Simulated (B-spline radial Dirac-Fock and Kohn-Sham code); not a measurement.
## The Ba-like isoelectronic sequence (56 electrons), Z = 86 to 103

Model: Dirac-Fock ΔSCF + Breit + QED. Program: a B-spline atomic structure program. Binding energies in eV, tabulated ground configurations ([Kr] 4d10 4f10 throughout). The model has no electron correlation.

```tsv
ion	2s	3p1/2	4d3/2	4d5/2	outermost level	NIST ionisation energy
Rn³⁰⁺	19041.5	5126.3	1460.1	1427.7	1128.4 (4f)	1110 ± 60
Fr³¹⁺	19670.6	5332.9	1536.2	1501.6	1195.4 (4f)	1180 ± 60
Ra³²⁺	20314.8	5544.9	1614.1	1577.3	1264.2 (4f)	1250 ± 60
Ac³³⁺	20975.0	5762.4	1693.9	1654.7	1334.7 (4f)	1310 ± 70
Th³⁴⁺	21650.3	5985.5	1775.6	1733.8	1406.9 (4f)	1380 ± 70
Pa³⁵⁺	22343.3	6214.3	1859.2	1814.7	1480.8 (4f)	1450 ± 70
U³⁶⁺	23051.3	6448.9	1944.6	1897.4	1556.5 (4f)	1520 ± 80
Np³⁷⁺	23778.8	6689.6	2031.9	1981.8	1633.9 (4f)	1590 ± 80
Pu³⁸⁺	24521.7	6936.2	2121.0	2067.9	1713.0 (4f)	1660 ± 80
Am³⁹⁺	?	?	?	?	?	?
Cm⁴⁰⁺	26066.6	7448.5	2305.0	2245.4	1876.4 (4f)	1810 ± 90
Bk⁴¹⁺	26867.5	7714.4	2399.8	2336.8	1960.6 (4f)	1890 ± 90
Cf⁴²⁺	27687.9	7987.0	2496.5	2429.9	2046.6 (4f)	1960 ± 100
Es⁴³⁺	28529.1	8266.5	2595.1	2524.7	2134.3 (4f)	2040 ± 100
Fm⁴⁴⁺	29391.0	8553.1	2695.6	2621.3	2223.7 (4f)	2120 ± 110
Md⁴⁵⁺	30275.3	8847.0	2798.0	2719.7	2314.9 (4f)	2200 ± 110
No⁴⁶⁺	31182.2	9148.3	2902.3	2819.8	2407.7 (4f)	2290 ± 110
Lr⁴⁷⁺	32111.3	9457.4	3008.5	2921.6	2502.2 (4f)	2380 ± 120
```

Q: Fill in the row of Am³⁹⁺.

A: 2s 25284.2, 3p1/2 7189.2, 4d3/2 2212.1, 4d5/2 2155.8, outermost 1793.8 (4f), NIST 1730 ± 90 eV.

NIST's values are for the lowest levels; a dash marks a value that is missing or belongs to another shell. Their kind here: theoretical. Where a p, d or f shell is open in either ion the computed value averages over both j values and all terms, while the table refers to the lowest levels; that difference holds spin-orbit splitting (largest in heavy or highly charged ions), term energies where several electrons share open shells, and correlation, and it can reach 10 % or more.
